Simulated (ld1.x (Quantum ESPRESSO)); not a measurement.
## PBE TM dataset for strontium (Sr), scalar-relativistic all-electron reference.

* Element: strontium
* Generator: ld1.x (Quantum ESPRESSO) 7.5
* Type: norm-conserving Troullier–Martins (Kleinman–Bylander form)
* Functional: PBE
* Relativity: scalar-relativistic
* Frozen core: [Ar] 3d10
* Valence charge: 10
* Reference configuration: 4s2 4p6 4d0 5s2 5p0
* Partial waves: 4s (bound): rc 2.35 bohr; 4p (bound): rc 0.65 bohr; 4d (bound, empty): rc 3.70 bohr
* Local potential: all-electron potential smoothed inside 0.75 bohr (lloc = -1)
* Core correction: none

Occupied shells without a wave of their own: 5s. They enter only through the test configuration that unscreens the potential.

All-electron outer shells of the reference configuration (PBE, scalar-relativistic, ld1.x):

| shell | level (eV) | outermost node (bohr) | outermost maximum (bohr) |
| --- | --- | --- | --- |
| 3p | -256.15 | 0.19 | 0.43 |
| 3d | -128.02 | – | 0.38 |
| 4s | -40.90 | 0.59 | 1.19 |
| 4p | -22.82 | 0.61 | 1.33 |
| 5s | -3.53 | 1.65 | 3.72 |
| 5p | -1.28 | 1.96 | 4.83 |
| 4d | -1.28 | 0.65 | 2.12 |

Is a potential produced?

No. ld1.x (Quantum ESPRESSO) 7.5 stopped with "run_pseudo: Errors in PS-KS equation": the pseudo-atom solver did not find the valence states with the expected number of nodes, which is the usual sign of a ghost state. Before that it printed "Warning: n=2, l=1 expected 0 nodes, found 2".

The calculation behind this lasted 0.95 s of wall time on one thread (processor not recorded).
